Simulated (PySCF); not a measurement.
# $^{29}$Si chemical shifts

- coordinates at the GFN2-xTB level
- PBE0/pcSseg-1 with gauge-including orbitals
- run in PySCF
- averaged over atoms made equivalent by symmetry, fast rotation or ring inversion, no relativistic terms, no solvent model, one conformer

Shieldings were converted by a linear fit to measured shifts: $^{29}$Si: δ = 279.94 − 0.822σ (rms 8.9 ppm, 72 shifts, 25.8 ppm with the 6 outliers that the fit left out vs TMS, solution or neat liquid). A few per cent of atoms miss by over 2 rms, more outside the fitted compound classes.

Problem. Give the $^{29}$Si shifts of `FC(F)(F)[C@@H]1CO[Si@@](F)(O[SiH3])O1`, `C#C[SiH2]C#C[SiH3]`, `[SiH3]N([SiH3])P1(=S)CCC1`, `O=CC([SiH3])([SiH3])[SiH3]`, `C=C[SiH2][C@H](C)[SiH3]`, `C=CCC[SiH2][SiH3]`.

Solution. 
```tsv
compound	environment	δ (ppm)
[F:1][C:2]([F:3])([F:4])[C@@H:5]1[CH2:6][O:7][Si@@:8]([F:9])([O:10][SiH3:11])[O:12]1	Si11: silicon bonded to O, 3 H	-33.1
[F:1][C:2]([F:3])([F:4])[C@@H:5]1[CH2:6][O:7][Si@@:8]([F:9])([O:10][SiH3:11])[O:12]1	Si8: silicon bonded to F, 3 O, in a 5-membered ring	-61.5
[CH:1]#[C:2][SiH2:3][C:4]#[C:5][SiH3:6]	Si3: silicon bonded to 2 C, 2 H	-84.3
[CH:1]#[C:2][SiH2:3][C:4]#[C:5][SiH3:6]	Si6: silicon bonded to C, 3 H	-88.5
[SiH3]N([SiH3])P1(=S)CCC1	silicon bonded to N, 3 H (×2)	-50.9
O=CC([SiH3])([SiH3])[SiH3]	silicon bonded to C, 3 H (×3)	-66.5
[CH2:1]=[CH:2][SiH2:3][C@H:4]([CH3:5])[SiH3:6]	Si3: silicon bonded to 2 C, 2 H	-33.7
[CH2:1]=[CH:2][SiH2:3][C@H:4]([CH3:5])[SiH3:6]	Si6: silicon bonded to C, 3 H	-60.8
[CH2:1]=[CH:2][CH2:3][CH2:4][SiH2:5][SiH3:6]	Si5: silicon bonded to C, Si, 2 H	-68.3
[CH2:1]=[CH:2][CH2:3][CH2:4][SiH2:5][SiH3:6]	Si6: silicon bonded to Si, 3 H	-106.9
```

Timing: 6 timed runs behind this (PBE0/pcSseg-1 NMR shielding; inputs of 12 to 20 atoms) needed 30 s to 1.8 min of wall time each (median 39 s), on one thread of various Arm Neoverse and Intel Xeon processors (where recorded). Some hosts were shared, so the times are rough.
